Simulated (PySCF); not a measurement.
Isomers of C5H4FN, one conformer each. The calculation used core-valence-separated Tamm–Dancoff BHandHLYP/aug-pcX-1 (pcseg-1 on H) in PySCF, non-relativistic, gas phase, PBE0-D3(BJ)/def2-SVP geometry. Absolute energies from this functional tend to lie a few eV below measured edges; no shift was applied.

P. `C1=C[C@@](C1)(F)C#N`
Q. `C1C[C@@H](C=1F)C#N`
R. `Fc1cccnc1`

Main lines, eV (oscillator strength):
1. C K: 282.6 (0.064), 282.8 (0.058), 283.7 (0.057), 284.0 (0.063), 286.4 (0.037); N K: 397.0 (0.063), 397.4 (0.062); F K: 684.7 (0.028), 687.0 (0.007), 687.4 (0.005), 688.0 (0.003)
2. C K: 283.0 (0.046), 283.0 (0.071), 283.5 (0.050), 283.5 (0.081), 285.2 (0.070); N K: 396.4 (0.061); F K: 686.2 (0.008), 686.6 (0.023), 687.6 (0.014), 688.4 (0.004), 688.8 (0.006)
3. C K: 283.2 (0.058), 284.0 (0.060), 284.1 (0.064), 285.2 (0.071), 286.3 (0.020); N K: 397.2 (0.063), 397.4 (0.063); F K: 686.5 (0.012), 686.9 (0.016), 688.2 (0.021), 688.6 (0.004), 688.9 (0.004)
Listed: the first five lines at most of each edge with a tenth or more of its strongest line's intensity; roots within 0.03 eV on the same or equivalent atoms are summed. Only the lowest roots were sought, and the top ones are left out.

Task: Which spectrum belongs to which isomer?

Result: 1 = P, 2 = R, 3 = Q.
- P: first C line listed at 282.6 eV, hole on the alkene CH carbon (1s→π*); first N line listed at 397.0 eV, hole on the nitrile nitrogen (1s→π*); first F line listed at 684.7 eV, hole on the alkyl fluorine.
- Q: first C line listed at 283.2 eV, hole on the alkene CH carbon (1s→π*); first N line listed at 397.2 eV, hole on the nitrile nitrogen (1s→π*); first F line listed at 686.5 eV, hole on the vinyl fluorine.
- R: first C line listed at 283.0 eV, hole on the aromatic CH carbon (1s→π*); first N line listed at 396.4 eV, hole on the pyridine-type nitrogen (1s→π*); first F line listed at 686.2 eV, hole on the aryl fluorine.

Task: What are the ground-state energies of the isomers at BHandHLYP/aug-pcX-1 (pcseg-1 on H), relative to the lowest?

Result: P 194.9, Q 182.9, R 0.0 kJ/mol (electronic energies on these geometries, no dispersion or zero-point terms).

Cost: 3 timed runs behind this (inputs of 11 atoms) took 18 to 43 s of wall time each, on one thread of Intel Xeon Platinum 8581C (where recorded). Some hosts were shared, so the times are rough.
